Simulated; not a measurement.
`[AlH2][SiH]1C[SiH2]1` + `[OH][SnH3]` → `[OH][SnH2][AlH2]` + `C1[SiH2][SiH2]1`  (formal exchange of groups at the Al–Si bond)

Isolated molecules relaxed with PBE0-D4/def2-TZVP; ΔE leaves out vibrations. CCSD(T)/CBS is the MP2 limit (def2-TZVPP, def2-QZVPP) plus CCSD(T) − MP2 in def2-TZVPP, frozen cores. DFT in def2-TZVPP. B3LYP here is the variant with VWN-RPA as its local correlation; programs differ in this. HSE06 is defined as in plane-wave codes. Elements past krypton have def2 core potentials. For Sn outer-core shells are correlated without core-valence functions, which leaves a few kJ/mol of doubt a bond. Each species was taken in one conformer, which may not be the lowest.

```json
{"level": "LDA (SPW92)", "ΔE (kJ/mol)": "33.7", "difference from CCSD(T)/CBS": "22.6"}
{"level": "PBE-D4", "ΔE (kJ/mol)": "26.3", "difference from CCSD(T)/CBS": "15.2"}
{"level": "revPBE-D4", "ΔE (kJ/mol)": "27.2", "difference from CCSD(T)/CBS": "16.1"}
{"level": "BLYP-D4", "ΔE (kJ/mol)": "11.5", "difference from CCSD(T)/CBS": "0.4"}
{"level": "r2SCAN-D4", "ΔE (kJ/mol)": "21.3", "difference from CCSD(T)/CBS": "10.2"}
{"level": "B97M-V", "ΔE (kJ/mol)": "32.0", "difference from CCSD(T)/CBS": "20.9"}
{"level": "B3LYP-D4", "ΔE (kJ/mol)": "7.6", "difference from CCSD(T)/CBS": "-3.5"}
{"level": "r2SCANh-D4", "ΔE (kJ/mol)": "19.5", "difference from CCSD(T)/CBS": "8.4"}
{"level": "r2SCAN0-D4", "ΔE (kJ/mol)": "16.8", "difference from CCSD(T)/CBS": "5.7"}
{"level": "HSE06-D4", "ΔE (kJ/mol)": "20.6", "difference from CCSD(T)/CBS": "9.5"}
{"level": "BHLYP-D4", "ΔE (kJ/mol)": "-0.1", "difference from CCSD(T)/CBS": "-11.2"}
{"level": "CAM-B3LYP-D4", "ΔE (kJ/mol)": "1.9", "difference from CCSD(T)/CBS": "-9.2"}
{"level": "ωB97X-V", "ΔE (kJ/mol)": "5.8", "difference from CCSD(T)/CBS": "-5.3"}
{"level": "ωB97M-V", "ΔE (kJ/mol)": "13.6", "difference from CCSD(T)/CBS": "2.5"}
{"level": "B2PLYP", "ΔE (kJ/mol)": "5.8", "difference from CCSD(T)/CBS": "-5.3"}
{"level": "PBE-QIDH", "ΔE (kJ/mol)": "15.3", "difference from CCSD(T)/CBS": "4.2"}
{"level": "PBE", "ΔE (kJ/mol)": "22.1", "difference from CCSD(T)/CBS": "11.0"}
{"level": "revPBE", "ΔE (kJ/mol)": "17.0", "difference from CCSD(T)/CBS": "5.9"}
{"level": "BLYP", "ΔE (kJ/mol)": "2.4", "difference from CCSD(T)/CBS": "-8.7"}
{"level": "r2SCAN", "ΔE (kJ/mol)": "20.4", "difference from CCSD(T)/CBS": "9.3"}
{"level": "PBE0", "ΔE (kJ/mol)": "16.9", "difference from CCSD(T)/CBS": "5.8"}
{"level": "B3LYP", "ΔE (kJ/mol)": "0.6", "difference from CCSD(T)/CBS": "-10.5"}
{"level": "r2SCANh", "ΔE (kJ/mol)": "18.5", "difference from CCSD(T)/CBS": "7.4"}
{"level": "BHLYP", "ΔE (kJ/mol)": "-6.1", "difference from CCSD(T)/CBS": "-17.2"}
{"level": "CAM-B3LYP", "ΔE (kJ/mol)": "-1.8", "difference from CCSD(T)/CBS": "-12.9"}
{"level": "LC-ωPBE", "ΔE (kJ/mol)": "7.2", "difference from CCSD(T)/CBS": "-3.9"}
{"level": "RPA@PBE/def2-TZVPP", "ΔE (kJ/mol)": "16.9", "difference from CCSD(T)/CBS": "5.8"}
{"level": "HF/def2-SVP", "ΔE (kJ/mol)": "-25.6", "difference from CCSD(T)/CBS": "-36.7"}
{"level": "MP2/def2-SVP", "ΔE (kJ/mol)": "14.0", "difference from CCSD(T)/CBS": "2.9"}
{"level": "CCSD/def2-SVP", "ΔE (kJ/mol)": "6.2", "difference from CCSD(T)/CBS": "-4.9"}
{"level": "CCSD(T)/def2-SVP", "ΔE (kJ/mol)": "13.1", "difference from CCSD(T)/CBS": "2.0"}
{"level": "HF/def2-TZVPP", "ΔE (kJ/mol)": "-24.6", "difference from CCSD(T)/CBS": "-35.7"}
{"level": "SCS-MP2/def2-TZVPP", "ΔE (kJ/mol)": "7.3", "difference from CCSD(T)/CBS": "-3.8"}
{"level": "CCSD(T)/def2-TZVPP", "ΔE (kJ/mol)": "16.5", "difference from CCSD(T)/CBS": "5.4"}
{"level": "HF/def2-QZVPP", "ΔE (kJ/mol)": "-25.0", "difference from CCSD(T)/CBS": "-36.1"}
{"level": "MP2/def2-QZVPP", "ΔE (kJ/mol)": "11.4", "difference from CCSD(T)/CBS": "0.3"}
{"level": "SCS-MP2/def2-QZVPP", "ΔE (kJ/mol)": "4.0", "difference from CCSD(T)/CBS": "-7.1"}
{"level": "HF/CBS(def2)", "ΔE (kJ/mol)": "-25.1", "difference from CCSD(T)/CBS": "-36.2"}
{"level": "MP2/CBS(def2)", "ΔE (kJ/mol)": "9.2", "difference from CCSD(T)/CBS": "-1.9"}
{"level": "CCSD/CBS(def2)", "ΔE (kJ/mol)": "2.4", "difference from CCSD(T)/CBS": "-8.7"}
{"level": "CCSD(T)/CBS", "ΔE (kJ/mol)": "11.1", "difference from CCSD(T)/CBS": "0"}
```

Largest T1 diagnostic among the species: 0.015.

In def2-TZVPP, CCSD(T) changes the Hartree–Fock value by +41.1 kJ/mol (the triples alone add +8.7 kJ/mol) and MP2 changes it by +39.2 kJ/mol. Leaving LDA and LC-ωPBE aside and taking each functional with its dispersion term where it has one, the values spread over 32.1 kJ/mol, from BHLYP-D4 to B97M-V. LDA lies +11.6 kJ/mol from PBE without D4. From BLYP to BHLYP (50 % exact exchange), in def2-TZVPP and without D4, ΔE moves by −8.5 kJ/mol.

CCSD(T)/CBS has its own doubt, a few kJ/mol and more with outer-core shells, so smaller differences from it don't rank the levels.

Wall-clock times of runs on species here (6 to 11 atoms): revPBE-D4/def2-TZVPP single point (4 runs), 0.65 to 6 s each on 2 to 4 threads; CCSD(T)/def2-SVP single point (4 runs), 0.7 to 6.5 s each on 2 to 4 threads; r2SCAN-D4/def2-TZVPP single point (4 runs), 1.5 to 13 s each on 2 to 4 threads; B3LYP-D4/def2-TZVPP single point (4 runs), 1 to 14 s each on 2 to 4 threads; MP2/def2-QZVPP single point (3 runs), 18 to 61 s each on 2 threads; CCSD(T)/def2-QZVPP single point, 1.9 min on 4 threads. They ran on various AMD EPYC, Arm Neoverse and Intel Xeon processors. The hosts were shared, and the program was a development build.
